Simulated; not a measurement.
`[BH2][GeH2][CH3]` + `CC[SiH](F)Br` → `[CH3][GeH2][Br]` + `B[SiH](F)CC`  (redistribution)

Computed with an electronic-structure code on PBE0-D4/def2-TZVP structures; ΔE is electronic, products minus reactants. CCSD(T)/CBS is the MP2 limit (def2-TZVPP, def2-QZVPP) plus CCSD(T) − MP2 in def2-TZVPP, frozen cores. For Br, Ge outer-core shells are correlated without core-valence functions, which leaves a few kJ/mol of doubt a bond. Scalar relativity is left out up to krypton. One conformer a species, not always the lowest.

`[BH2][GeH2][CH3]`:

```xyz
10

B    -0.577   -1.821    0.029
Ge   -0.228    0.108    0.657
C     0.658    1.260   -0.655
H    -0.298   -2.195   -1.072
H    -1.080   -2.608    0.775
H     0.616    0.072    1.952
H    -1.583    0.742    1.052
H     1.634    0.849   -0.921
H     0.801    2.264   -0.254
H     0.056    1.330   -1.562
```

`CC[SiH](F)Br`:

Z-matrix (Å, degrees):
```
C
C 1 1.528
H 1 1.093 2 111.6
H 1 1.092 2 111.0 3 -119.8
H 1 1.092 2 111.4 3 120.3
Si 2 1.852 1 113.0 3 -59.6
H 2 1.096 1 111.0 3 61.2
H 2 1.095 1 111.1 3 179.0
Br 6 2.213 2 110.5 1 -178.5
F 6 1.596 2 109.5 1 -60.0
H 6 1.480 2 113.9 1 59.9
```

`[CH3][GeH2][Br]`:

```xyz
8

C    -0.947   -0.498   -0.097
Ge    0.775    0.317    0.270
Br    1.383    1.554   -1.596
H    -0.871   -1.148   -0.968
H    -1.689    0.276   -0.293
H    -1.267   -1.090    0.763
H     1.890   -0.718    0.479
H     0.725    1.308    1.442
```

`B[SiH](F)CC`:

Z-matrix (Å, degrees):
```
Si
F 1 1.613
C 1 1.872 2 107.9
B 1 2.004 2 112.1 3 -124.5
H 1 1.495 2 106.0 3 117.0
C 3 1.527 1 113.4 2 55.2
H 3 1.096 1 108.8 2 -68.1
H 3 1.096 1 107.2 2 177.7
H 4 1.198 1 118.9 2 -179.5
H 4 1.195 1 123.9 2 0.3
H 6 1.093 3 111.3 1 60.3
H 6 1.093 3 111.4 1 -179.6
H 6 1.092 3 111.3 1 -59.5
```

```tsv
species	MP2/def2-QZVPP energy (Eh)
`[BH2][GeH2][CH3]`	-2142.85723
`CC[SiH](F)Br`	-3041.67622
`[CH3][GeH2][Br]`	-4690.03290
`B[SiH](F)CC`	-494.48710
```

Task: Work out ΔE.

Result: ΔE = (-4690.03290) + (-494.48710) − (-2142.85723) − (-3041.67622) = 0.01345 Eh = +8.4 kcal/mol. CCSD(T)/CBS gives +8.0 kcal/mol.

Largest T1 diagnostic among the species: 0.011.

In def2-TZVPP, CCSD(T) changes the Hartree–Fock value by +2.8 kcal/mol (the triples alone add +0.3 kcal/mol) and MP2 changes it by +3.7 kcal/mol.

Wall times of runs on species here (8 to 13 atoms): PBE0-D4/def2-TZVPP single point (4 runs), 2.3 to 6.5 s each on 2 to 4 threads; PBE0-D4/def2-TZVP relaxation (4 runs), 14 to 27 s each on 2 to 4 threads, plus one NVIDIA H100 GPU for one of the runs; MP2/def2-QZVPP single point (4 runs), 12 to 23 s each on 2 to 4 threads, plus one NVIDIA H100 GPU for one of the runs; CCSD(T)/def2-TZVPP single point (4 runs), 11 s to 3.1 min each on 2 to 4 threads, plus one NVIDIA H100 GPU for one of the runs; PBE0-D4/def2-TZVP vibrational analysis (2 runs), 85 s to 1.8 min each on 2 to 4 threads. They ran on various AMD EPYC, Arm Neoverse and Intel Xeon processors. The hosts and some GPUs were shared, and the program was a development build.
